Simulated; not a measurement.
**Four-centre ligand exchange**

Start structure (BH₂Cl₃, closed shell), relaxed at PBE0-D4/def2-TZVP:

```
6
angstrom
B -0.4933 -0.2831 -0.9589
H 0.2924 0.5652 -1.2267
Cl -0.0138 -1.9490 -1.0286
Cl -2.1251 0.1537 -0.5631
H 1.5746 1.2081 1.6847
Cl 0.7652 0.3050 2.0926
```

The step: BHCl₂ ([Cl][BH][Cl]) + HCl → BCl₃ ([Cl][B]([Cl])[Cl]) + H₂; bonds formed: B1–Cl6, H2–H5; bonds broken: B1–H2, H5–Cl6. Basis: def2-TZVPP and def2-QZVPP; cores frozen in the correlated methods. Extrapolation: Hartree–Fock as exp(−7.88 √X), correlation as X^−2.97. Energies below are by CCSD(T) at an estimated basis limit (MP2 extrapolated from triple and quadruple zeta, plus CCSD(T) − MP2 in triple zeta).

Task: What are the electronic barrier and the energy of the step, from the start structure to the end structure? (Judge from chemistry; the value comes from the calculation.)

Result: Computed: Barrier 114.6 kJ/mol; step energy -49.0 kJ/mol (downhill); reverse barrier, their difference, 163.6 kJ/mol. Barrier and step energy count from the start structure, the reverse barrier from the end structure.

The saddle point: One imaginary mode of 890i cm⁻¹.
| pair | start (Å) | saddle (Å) | end (Å) |
| --- | --- | --- | --- |
| B1–Cl6 | 3.35 | 2.10 | 1.74 |
| H2–H5 | 3.25 | 1.07 | 0.75 |
| B1–H2 | 1.19 | 1.29 | 3.26 |
| H5–Cl6 | 1.28 | 1.53 | 3.46 |

Zero-point energy (harmonic, PBE0-D4): ZPE is 58.9 kJ/mol at the start and 58.7 kJ/mol at the saddle, so the barrier goes from 114.6 to 114.3 kJ/mol.

The T1 diagnostic stays at or below 0.012. The start structure is not quite a true minimum (one mode of 59i cm⁻¹).

Labels in which every atom is bracketed show which atoms are joined, not bond orders.

For scale, one of the runs: CCSD(T)/def2-TZVPP, 185 basis functions, launched by `dft run in.yaml --threads 2 --pin off --events-out ev --progress --plain --max-ram 4352MiB`. Time: 43 s of wall clock on 2 CPU threads of an Arm Neoverse V2; the host was shared. Peak host memory: 1.7 GiB.
